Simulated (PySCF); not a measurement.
Input for PySCF:
```python
from pyscf import gto, scf, dft

mol = gto.M(
    atom='''
C    -0.04046149    0.72612472   -0.44062276
O     0.13213903    0.00998327    0.79933407
C    -0.00392786   -0.73449555   -0.42841980
H     0.84763084    1.27754798   -0.73314511
H    -0.97631255    1.25796217   -0.56708935
H    -0.91196936   -1.31448875   -0.54559744
H     0.91074188   -1.24564105   -0.71206477
H    -0.66086697   -0.00502153    1.37747944
''',
    basis='cc-pvdz',
    charge=1,
    verbose=4,
)

mf = dft.RKS(mol)
mf.xc = 'b97m_v'
mf.kernel()
mf.analyze()
```

Estimate the number of basis functions that B97M-V/cc-pVDZ (PySCF) returns for this input.

67

Give the total energy at the level B97M-V/cc-pVDZ.

-154.0723 Eh

What HOMO energy does B97M-V/cc-pVDZ give?

-15.69 eV

What nuclear repulsion energy does B97M-V/cc-pVDZ give?

83.1891 Eh

What HOMO-LUMO gap does B97M-V/cc-pVDZ give?

9.31 eV

Roughly what does it cost on one core?

roughly 4 core-minutes.
